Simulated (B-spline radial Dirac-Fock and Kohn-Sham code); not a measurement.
Model: Dirac-Fock orbitals of the configuration average with a finite nucleus. Program: a radial B-spline solver.

Q: This computed X-ray form factor belongs to an atom or ion in its tabulated ground configuration. Which?

| sin θ/λ (Å⁻¹) | f₀ |
| --- | --- |
| 0.35 | 10.457 |
| 0.6 | 9.576 |
| 0.9 | 8.329 |
| 1.1 | 7.505 |
| 1.2 | 7.108 |
| 1.4 | 6.352 |
| 2 | 4.390 |
| 2.5 | 3.166 |
| 4 | 1.522 |

A: Ge²¹⁺, with 11 electrons in [Ne] 3s1. f₀ tends to the number of electrons as s goes to zero, which the first rows give only roughly, and the rate of fall reflects the nuclear charge, 32.

Q: This computed X-ray form factor belongs to an atom or ion in its tabulated ground configuration. Which?

```csv
sin θ/λ (Å⁻¹),f₀
0.05,37.969
0.25,37.238
0.3,36.911
0.5,35.107
0.8,31.338
1.1,27.095
1.4,23.129
2.5,14.061
3,11.620
```

A: Ra⁵⁰⁺, with 38 electrons in [Kr] 4d2. f₀ tends to the number of electrons as s goes to zero, which the first rows give only roughly, and the rate of fall reflects the nuclear charge, 88.
